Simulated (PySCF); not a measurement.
## BeAt: energy against distance

Set-up: basis Be cc-pVDZ, At cc-pVDZ-PP with ECP60; scalar-relativistic core potentials; PySCF 2.14. Energies in eV from Be + At in their ground configurations at the same level. State: ²Σ⁺ (doublet), unpaired electrons σ ↑.

| R (Å) | UHF-CCSD(T) | ωB97X | r²SCAN | UHF-MP2 |
| --- | --- | --- | --- | --- |
| 1.965 |  | -1.410 | -1.906 | -1.563 |
| 2.057 | -1.626 | -1.873 | -2.359 | -2.030 |
| 2.148 | -1.888 | -2.136 | -2.614 | -2.290 |
| 2.216 | -1.983 | -2.236 | -2.708 | -2.384 |
| 2.285 | -2.012 | -2.273 | -2.738 | -2.411 |
| 2.354 | -1.991 | -2.261 | -2.720 | -2.386 |
| 2.445 | -1.904 | -2.188 | -2.639 | -2.293 |
| 2.559 | -1.731 | -2.034 | -2.474 | -2.109 |
| 2.696 | -1.469 | -1.796 | -2.222 | -1.827 |
| 2.879 |  | -1.445 | -1.849 | -1.396 |

**Question.** Put a parabola through the three lowest points of the UHF-CCSD(T) curve and estimate Re, k and ωe (reduced mass 8.641 u; 1 eV/Å² = 0.16022 mdyn/Å; ωe = 1302.8·√(k/μ) cm⁻¹).

**Answer.** Through R = 2.216, 2.285, 2.354 Å the second-order coefficient is 5.25 eV/Å², so Re ≈ 2.291 Å, k ≈ 1.68 mdyn/Å and ωe ≈ 575 cm⁻¹. A polynomial fit of higher order to the unrounded UHF-CCSD(T) energies gives Re = 2.288 Å, k = 1.71 mdyn/Å, ωe = 579 cm⁻¹; anharmonicity and rounding make the difference.

The higher-order fit for each curve: UHF-CCSD(T): Re = 2.288 Å, ωe = 579 cm⁻¹, De = 2.01 eV; ωB97X: Re = 2.300 Å, ωe = 555 cm⁻¹, De = 2.27 eV; r²SCAN: Re = 2.291 Å, ωe = 565 cm⁻¹, De = 2.74 eV; UHF-MP2: Re = 2.284 Å, ωe = 588 cm⁻¹, De = 2.41 eV.

Correlated steps freeze 4 core orbitals. Correlated levels converge slowly with the basis: in double zeta they bind strong bonds too weakly, by up to about 1 eV, and carry superposition errors of some tenths. These are scalar-relativistic numbers at best; spin–orbit coupling would shift them, the dissociation energy most. The state is the lowest determinant that a PBE0 search found; another state may lie lower at other levels.
